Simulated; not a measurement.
Sc IV, configuration [Ar] (the NIST ground configuration). Calculated with a radial shooting solver on a logarithmic mesh with Libxc functionals: scalar-relativistic Kohn-Sham, PBE, spin-unpolarised, spherical densities, finite nucleus; Fermi nuclear charge, rms radius 3.5459 fm.

Normalised radial functions P(r) = r R(r), r in bohr:

```
   r/bohr * 2p (the largest magnitude, 1.73, reaches the edge; | marks zero)
 0.004009 *
 0.005221 *
 0.006744 *
 0.008781 |*
  0.01134 |*
  0.01477 | *
  0.01908 |  *
  0.02484 |   *
  0.03209 |      *
  0.04179 |          *
  0.05398 |               *
  0.07029 |                     *
   0.0908 |                              *
   0.1182 |                                       *
   0.1527 |                                               *
   0.1989 |                                                     *
   0.2569 |                                                      *
   0.3345 |                                                *
   0.4321 |                                    *
   0.5626 |                      *
   0.7268 |           *
   0.9464 |   *
    1.222 |*
    1.592 *
    2.056 *
    2.677 *
    3.459 *
    4.504 *
    5.818 *
    7.575 *
```

2p: eigenvalue -421.41 eV, 0 radial nodes, <r> = 0.308 bohr, 90 % of the charge inside 0.507 bohr.

The calculation behind this needed 0.1 s (wall time) on one thread of Arm Neoverse N1. The host was shared with other jobs, which can slow a run.
